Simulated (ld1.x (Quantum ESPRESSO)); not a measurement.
# Rh (Z = 45) ultrasoft: all-electron and pseudo phase curves

ld1.x (Quantum ESPRESSO) 7.5 input, shortened:

```
&input
   title='Rh', zed=45., rel=1, dft='PZ', iswitch=3,
   config='[Kr] 4d6 5s0 5p0'
 /
 &inputp
   pseudotype=3, tm=.true., lloc=-1, rcloc=1.90,
   nlcc=.true., new_core_ps=.true.
 /
6
5S  1  0   0.00   0.00  1.90  2.15  0.0
5S  1  0   0.00  -1.60  1.90  2.15  0.0
4P  2  1   6.00   0.00  1.50  1.80  0.0
5P  3  1   0.00   0.00  1.50  1.80  0.0
4D  3  2   6.00   0.00  1.80  2.30  0.0
4D  3  2   0.00  -2.25  1.80  2.30  0.0
 &test
   configts(1)='4p6 4d6 5s0 5p0'
 /
```

The phase is arctan(r·u′/u) with u = r·R(r), unwrapped; energies in Ry, scanned from -8 to 5 Ry. A pole is an energy at which the radial function vanishes at the test radius. The pseudo phase is shifted by a multiple of π to meet the all-electron one at the reference energy, and phase errors are pseudo minus all-electron; the curves can meet again beyond the range given. Levels narrower than the energy grid can be missing from the lists of poles. n/a: not evaluated, since a narrow level or a reset projector energy made the automatic matching unsafe.

| channel | radius (bohr) | reference energy (Ry) | poles, all-electron | poles, pseudo | unbroken range about the reference energy with phases within 0.05 rad | phase error 1 Ry above the reference energy (rad) |
| --- | --- | --- | --- | --- | --- | --- |
| s | 2.49 | -2.20 | 0.18 | 0.18 | n/a | n/a |
| p | 2.49 | -1.67 | -6.28, 1.53 | -6.28, -0.23 | not even at the reference energy | +0.934 |
| d | 2.49 | -2.92 | -2.64, 3.95 | -2.64, 1.94 | below -0.8 | -0.001 |

A Bessel basis up to 400 Ry misses an occupied level by 0.68 Ry, so cutoffs and ghosts were not judged.

Phases in the p channel:

```json
{"E (Ry)": "-8.00", "all-electron": "1.389", "pseudo": "1.391"}
{"E (Ry)": "-7.52", "all-electron": "1.376", "pseudo": "1.378"}
{"E (Ry)": "-7.04", "all-electron": "1.354", "pseudo": "1.357"}
{"E (Ry)": "-6.56", "all-electron": "1.261", "pseudo": "1.267"}
{"E (Ry)": "-6.08", "all-electron": "-1.712", "pseudo": "-1.709"}
{"E (Ry)": "-5.60", "all-electron": "-1.768", "pseudo": "-1.762"}
{"E (Ry)": "-5.12", "all-electron": "-1.796", "pseudo": "-1.788"}
{"E (Ry)": "-4.64", "all-electron": "-1.824", "pseudo": "-1.811"}
{"E (Ry)": "-4.16", "all-electron": "-1.858", "pseudo": "-1.837"}
{"E (Ry)": "-3.68", "all-electron": "-1.903", "pseudo": "-1.870"}
{"E (Ry)": "-3.20", "all-electron": "-1.970", "pseudo": "-1.913"}
{"E (Ry)": "-2.72", "all-electron": "-2.081", "pseudo": "-1.973"}
{"E (Ry)": "-2.24", "all-electron": "-2.299", "pseudo": "-2.063"}
{"E (Ry)": "-1.76", "all-electron": "-2.821", "pseudo": "-2.217"}
{"E (Ry)": "-1.28", "all-electron": "-3.712", "pseudo": "-2.514"}
{"E (Ry)": "-0.80", "all-electron": "-4.230", "pseudo": "-3.137"}
{"E (Ry)": "-0.32", "all-electron": "-4.448", "pseudo": "-4.194"}
{"E (Ry)": "0.16", "all-electron": "-4.561", "pseudo": "-7.067"}
{"E (Ry)": "0.64", "all-electron": "-4.630", "pseudo": "-7.410"}
{"E (Ry)": "1.12", "all-electron": "-4.679", "pseudo": "-7.556"}
{"E (Ry)": "1.60", "all-electron": "-4.718", "pseudo": "-7.642"}
{"E (Ry)": "2.08", "all-electron": "-4.751", "pseudo": "-7.699"}
{"E (Ry)": "2.56", "all-electron": "-4.782", "pseudo": "-7.739"}
{"E (Ry)": "3.04", "all-electron": "-4.813", "pseudo": "-7.770"}
{"E (Ry)": "3.52", "all-electron": "-4.848", "pseudo": "-7.795"}
{"E (Ry)": "4.00", "all-electron": "-4.891", "pseudo": "-7.815"}
{"E (Ry)": "4.48", "all-electron": "-4.948", "pseudo": "-7.833"}
{"E (Ry)": "4.96", "all-electron": "-5.036", "pseudo": "-7.848"}
```

The run behind this took 2.4 s of wall time on one thread (processor not recorded).
